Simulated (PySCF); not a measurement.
How methods differ on the ionisation energy of Pa⁵¹⁺

Pa⁵¹⁺ [Kr] 4d4 (5D) → Pa⁵²⁺ [Kr] 4d3 (4F), as a difference of total energies. Calculation: PySCF 2.14, in an uncontracted even-tempered set (18 s from 6.9 bohr⁻², ratio 2.5; 14 p from 9 bohr⁻², ratio 2.5; 8 d from 9 bohr⁻², ratio 2.5; 4 f from 38 bohr⁻², ratio 2.7; 3 g from 57 bohr⁻², ratio 2.7); the spin-free X2C one-electron Hamiltonian (Gaussian nucleus). The calculations carry no spin-orbit coupling.

| method | ionisation energy (eV) |
| --- | --- |
| UHF | 2941.2 |
| revPBE | 2942.2 |
| PBEsol | 2942.1 |

Spin-orbit coupling is strong in these open shells (close to jj coupling). The scalar numbers leave it out and a first-order estimate fails, so it can dominate the gap to the real levels.

Breit and QED terms and the two-electron picture change are absent.

For comparison: 2968 ± 4 eV (theoretical estimate listed by NIST; NIST Atomic Spectra Database, ionization energies).
